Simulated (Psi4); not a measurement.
H5PSi, charge -1, doublet, at a GFN2-xTB geometry (a state made from the parent by changing its charge; the spin is typed, not shown lowest) (a gas-phase anion, which may not be bound at this level).

Here is a job for Psi4.
```
memory 2 GB

molecule mol {
-1 2
Si   -1.119098   -0.112898    0.022331
P     1.156020    0.152827   -0.134155
H    -2.292607   -0.935822   -0.467765
H    -1.557231    1.254935   -0.309717
H    -1.350695   -0.269869    1.481762
H     1.361397   -1.185608    0.158039
H     2.166209    0.424519    0.837378
}

set {
  basis 6-311g**
  reference uhf
  freeze_core true
  mp2_type conv
  scf_type pk
  puream true
  d_convergence 1e-8
}

energy('mp2')
print_variables()
```

Problem. What does this run give for the nuclear repulsion energy, MP2 correlation energy, total energy, SCF-reference <S^2>?

Solution. 
The nuclear repulsion energy is 88.8166 Eh and the MP2 correlation energy comes out as -0.2478 Eh. The total energy is -632.7597 Eh and the SCF-reference <S^2> comes out as 0.773.

A gas-phase anion may not be bound at this level; its values then depend on the basis.

These values belong to the state on which the SCF converged, which isn't shown to be the lowest.
